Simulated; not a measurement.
The numbers below are computed, except where a source is named.
Pu V, 90 electrons, occupied as [Rn] 5f4.

Level of theory: scalar-relativistic Kohn-Sham, exchange-only r2SCAN, spin-polarised, spherical densities, finite nucleus; open shells are filled with parallel spins first (spin-orbit coupling, left out, can overturn this in heavy ions); meta-GGA in the generalised Kohn-Sham scheme; Fermi nuclear charge, rms radius 5.8948 fm (a radial shooting solver on a logarithmic mesh with Libxc functionals).

Energy parts (eV):
| part | energy |
|---|---|
| total | -803939.50 |
| kinetic | 953009.71 |
| electron-nucleus | -2038307.01 |
| Hartree | 294520.98 |
| exchange | -13163.17 |

Orbitals (lengths in bohr, moments of r in powers of bohr; <r^-3> diverges for s and p1/2):
orbital  occ.  eigenvalue (eV)  <r^-3>   <1/r>
1s down     1        -122354.8       -   127.4
1s up       1        -122354.8       -   127.4
2s down     1        -23139.97       -   30.08
2s up       1        -23139.96       -   30.08
2p down     3        -19095.00   52100   24.83
2p up       3        -19095.00   52100   24.83
3s up       1        -5930.821       -   11.08
3s down     1        -5930.149       -   11.08
3p up       3        -4809.659   12770   9.607
3p down     3        -4808.957   12770   9.607
3d up       5        -3863.603    1387   8.880
3d down     5        -3863.074    1387   8.880
4s up       1        -1570.626       -   4.837
4s down     1        -1570.296       -   4.835
4p up       3        -1203.149    3399   4.240
4p down     3        -1202.926    3396   4.239
4d up       5        -841.5902   338.4   3.827
4d down     5        -841.3150   338.2   3.826
4f up       7        -463.2272   76.14   3.482
4f down     7        -462.6496   76.12   3.482
5s up       1        -385.9165       -   2.181
5s down     1        -383.7844       -   2.190
5p up       3        -271.7496   810.2   1.883
5p down     3        -268.7607   820.7   1.893
5d up       5        -152.1525   67.29   1.576
5d down     5        -148.3966   68.30   1.585
6s up       1         -90.8080       -  0.9564
6s down     1         -87.5102       -  0.9414
6p up       3         -61.3610   149.0  0.7829
6p down     3         -58.9978   140.5  0.7667
5f up       4         -42.8090   7.887   1.073
5f down     0         -38.9171   7.767   1.061

The highest occupied level is 5f up at -42.809 eV. The spin density at the nucleus is -8.37 e/bohr^3 (1s 0.09, 2s -0.81, 3s -18.48, 4s 23.17, 5s -84.54, 6s 72.20). Spin moment in Bohr magnetons: 4. The electron density at the nucleus is 8.023e+06 e/bohr^3 (large components only).

Cost: the run behind this took 0.36 s of wall time on one thread (processor not recorded).
